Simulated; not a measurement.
Two isomers of C5H8O2: A = `CC1(C)COC1=O`, B = `C/C=C/C(=O)OC`.

Gas-phase electronic energies from the program, PBE0-D4/def2-TZVP geometries. CCSD(T)/CBS is the MP2 limit (def2-TZVPP, def2-QZVPP) plus CCSD(T) − MP2 in def2-TZVPP, frozen cores. Functionals use def2-TZVPP. B3LYP here is the variant with VWN-RPA as its local correlation; programs differ in this. One conformer a species, not always the lowest.

A:

```xyz
15

C    -0.7419   -0.3949    1.2712
C    -0.0360    0.0089   -0.0088
C     0.0811    1.5137   -0.1565
C     1.2196   -0.7996   -0.3659
O     0.5455   -1.3723   -1.5204
C    -0.5955   -0.6790   -1.2511
O    -1.6141   -0.6929   -1.8565
H    -1.7528    0.0171    1.2904
H    -0.8182   -1.4805    1.3641
H    -0.2015   -0.0123    2.1409
H     0.5916    1.7890   -1.0819
H    -0.9109    1.9695   -0.1701
H     0.6388    1.9364    0.6831
H     2.0904   -0.2216   -0.6777
H     1.5039   -1.5815    0.3393
```

B:

Z-matrix (Å, degrees):
```
C
C 1 1.483
H 1 1.091 2 112.1
H 1 1.095 2 110.5 3 121.3
H 1 1.095 2 110.5 3 -121.3
C 2 1.330 1 125.3 3 -0.0
H 2 1.088 1 117.6 3 180.0
C 6 1.472 2 120.6 1 -180.0
H 6 1.085 2 122.1 1 0.0
O 8 1.205 6 126.1 2 -0.0
O 8 1.343 6 110.7 2 180.0
C 11 1.421 8 115.1 6 180.0
H 12 1.091 11 110.7 8 -60.3
H 12 1.091 11 110.7 8 60.2
H 12 1.088 11 105.9 8 180.0
```

(1) Which is lower in electronic energy at CCSD(T)/CBS, and by how much? (Estimate.)

(2) Give E(B) − E(A) in kJ/mol with MP2/def2-TZVPP, B3LYP-D4, LDA (SPW92), PBE-D4, CCSD(T)/def2-SVP, HF/def2-TZVPP, CCSD(T)/def2-TZVPP. (Estimate.)

Largest T1 diagnostic: 0.014.

## Answers

(1) The program gave: A, by 8.3 kJ/mol.

(2) Computed: MP2/def2-TZVPP 20.0, B3LYP-D4 -8.3, LDA (SPW92) 20.5, PBE-D4 10.8, CCSD(T)/def2-SVP 8.9, HF/def2-TZVPP -21.4, CCSD(T)/def2-TZVPP 10.9. The order is the other way round with B3LYP-D4, HF/def2-TZVPP.

From r2SCAN to r2SCAN0 (25 % exact exchange), in def2-TZVPP and without D4, E(B) − E(A) moves by +4.7 kJ/mol. Leaving LDA and LC-ωPBE aside and taking each functional with its dispersion term where it has one, the values, not all of them listed here, spread over 33.2 kJ/mol, from BLYP-D4 to PBE-QIDH. LDA lies +14.7 kJ/mol from PBE without D4.

Wall-clock times of runs on species here (15 atoms): PBE-D4/def2-TZVPP single point (2 runs), 4.5 to 11 s each; CCSD(T)/def2-SVP single point (2 runs), 4.8 to 13 s each; PBE0-D4/def2-TZVPP single point (2 runs), 5.5 to 13 s each; B3LYP-D4/def2-TZVPP single point (2 runs), 4.4 to 15 s each; CCSD(T)/def2-TZVPP single point (2 runs), 17 to 18 s each; PBE0-D4/def2-TZVP vibrational analysis, 4.3 min. They ran on one NVIDIA H100 GPU, with 2 threads of AMD EPYC 7R13. The hosts and some GPUs were shared with other jobs. The program was a development build.
